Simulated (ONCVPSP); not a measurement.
**thorium (Th): excitation energies, all-electron against ONCV**

- Element: Th (Z = 90)
- Generator: ONCVPSP 4.0.1
- Type: optimised norm-conserving Vanderbilt (ONCV)
- Functional: PBE
- Relativity: scalar-relativistic
- Frozen core: [Xe] 4f14 5d10
- Valence charge: 12
- Reference configuration: 6s2 6p6 6d2 7s2
- Partial waves: 6s+7s: rc 2.50 bohr, ncon 4, nbas 8, qcut 3.8 1/bohr, 2 projectors; 6p: rc 2.80 bohr, ncon 3, nbas 7, qcut 4.1 1/bohr, 2 projectors, debl 3.8 Ha; 6d: rc 3.20 bohr, ncon 4, nbas 7, qcut 3.2 1/bohr, 2 projectors, debl 1 Ha; f scattering state at 0.23 Ha: rc 3.10 bohr, ncon 4, nbas 9, qcut 3.1 1/bohr, 1 projector
- Local potential: polynomial inside 2.35 bohr (lpopt 5, dvloc0 2 Ha)
- Core correction: Teter function, fcfact 3, rcfact 1.65

In the f channel the program set the typed energies aside and used -0.140 Ha.

Energies are relative to the spin-unpolarised reference configuration 6s2 6p6 6d2 7s2; without spin polarisation the order of configurations can differ from experiment.

```json
{"valence configuration": "6s2 6p6 6d2 7s1", "charge": "+1", "ΔE all-electron (eV)": "6.886", "error AE − PS (meV)": "-7.1"}
{"valence configuration": "6s2 6p6 6d2 7s0", "charge": "+2", "ΔE all-electron (eV)": "19.069", "error AE − PS (meV)": "-38"}
{"valence configuration": "6s2 6p6 6d1 7s0", "charge": "+3", "ΔE all-electron (eV)": "37.888", "error AE − PS (meV)": "-64"}
{"valence configuration": "6s2 6p6 6d2 7s1.5", "charge": "+0.5", "ΔE all-electron (eV)": "2.812", "error AE − PS (meV)": "-1.9"}
```

Levels in the configuration 6s2 6p6 6d2 7s0:

```json
{"level": "6s", "all-electron (eV)": "-58.797", "pseudo (eV)": "-58.902"}
{"level": "6p", "all-electron (eV)": "-36.161", "pseudo (eV)": "-36.177"}
{"level": "6d", "all-electron (eV)": "-14.895", "pseudo (eV)": "-14.899"}
```

Time and hardware: the ONCVPSP run behind this needed 4.8 s on one thread (processor not recorded).
